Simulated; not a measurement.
One change: `C=C[NH][InH2]` becomes `C=CNCF`.

PBE0-D4/def2-TZVP geometries, multiplicity 1. Each molecule was computed in one conformer, which needn't be the lowest.

Elements past krypton have def2 core potentials.

```tsv
property	`C=C[NH][InH2]`
HOMO energy (PBE0/def2-TZVPP) / eV	-5.70
size of the dipole moment (PBE/def2-TZVPP) / D	1.37
HOMO–LUMO gap (PBE0/def2-TZVPP) / eV	4.12
HOMO–LUMO gap (PBE/def2-TZVPP) / eV	2.43
size of the dipole moment (B3LYP/def2-TZVPP) / D	1.46
HOMO–LUMO gap (ωB97M-V/def2-TZVPP) / eV	7.72
```

Q: Give the same properties after the change, and the shifts. (Estimate.)

A: Computed: 
| property | `C=CNCF` | shift |
| --- | --- | --- |
| HOMO energy (PBE0/def2-TZVPP) / eV | -6.39 | -0.69 |
| size of the dipole moment (PBE/def2-TZVPP) / D | 2.11 | 0.74 |
| HOMO–LUMO gap (PBE0/def2-TZVPP) / eV | 7.02 | 2.90 |
| HOMO–LUMO gap (PBE/def2-TZVPP) / eV | 4.87 | 2.44 |
| size of the dipole moment (B3LYP/def2-TZVPP) / D | 2.17 | 0.71 |
| HOMO–LUMO gap (ωB97M-V/def2-TZVPP) / eV | 11.04 | 3.32 |

With PBE0 the HOMO falls by 0.69 eV and the LUMO rises by 2.21 eV, so the gap widens by about 2.90 eV. PBE moves the HOMO by -0.55 eV and ωB97M-V by -0.76 eV. Dipoles are sizes alone; their direction can turn.

B3LYP here is the variant with VWN-RPA as its local correlation; programs differ in this.

Positive LUMOs are unbound, so they and the gaps depend on the basis.

Wall times of runs on species here (10 to 11 atoms): PBE0-D4/def2-TZVPP single point (2 runs), 1.9 to 2.4 s each; B97M-V/def2-TZVPP single point, 6.5 s; wB97M-V/def2-TZVPP single point (2 runs), 7.5 to 10 s each; PBE0-D4/def2-TZVP relaxation (2 runs), 19 s each; PBE0-D4/def2-TZVP vibrational analysis, 2.1 min. They ran on 4 threads of Arm Neoverse V1 or Arm Neoverse V2 (where recorded). Some hosts were shared with other jobs. The program was a development build.
